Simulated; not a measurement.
Fl, 114 electrons, occupied as [Rn] 5f14 6d8 7s2 7p4 (a chosen configuration; the ground configuration is not known). Calculated with a radial shooting solver on a logarithmic mesh with Libxc functionals: Dirac Kohn-Sham, BLYP, spin-unpolarised, spherical densities, finite nucleus; open shells fill j = l - 1/2 first; Fermi nuclear charge, rms radius 6.1 fm (estimated from 0.836 A^(1/3) + 0.57 fm).

Radial electron density D(r) = 4 pi r^2 rho(r):

r (bohr),D(r) (e/bohr)
0.0009876,82.51
0.001371,110.5
0.001888,141.7
0.002621,174.0
0.003609,199.8
0.005011,212.4
0.0069,206.2
0.009579,186.6
0.01319,175.1
0.01831,192.7
0.02522,225.4
0.03501,225.1
0.04821,195.3
0.06692,212.5
0.09216,235.0
0.1279,178.8
0.1762,176.7
0.2446,166.1
0.3368,88.26
0.4676,78.92
0.6439,59.74
0.8939,31.68
1.231,17.22
1.709,8.652
2.353,4.016
3.267,1.511
4.499,0.4645
6.245,0.09320
8.6,0.009933
11.94,0.0003735

D(r) has 5 maxima, at r = 0.00530, 0.0296, 0.0864, 0.205, 0.471 bohr, and minima at 0.0131, 0.0522, 0.149, 0.402 bohr, inside which lie 2.29, 10.47, 30.24, 63.75 electrons.

Cost: the calculation behind this took 0.32 s of wall time on one thread of Intel Xeon Platinum 8259CL. The host was shared with other jobs.
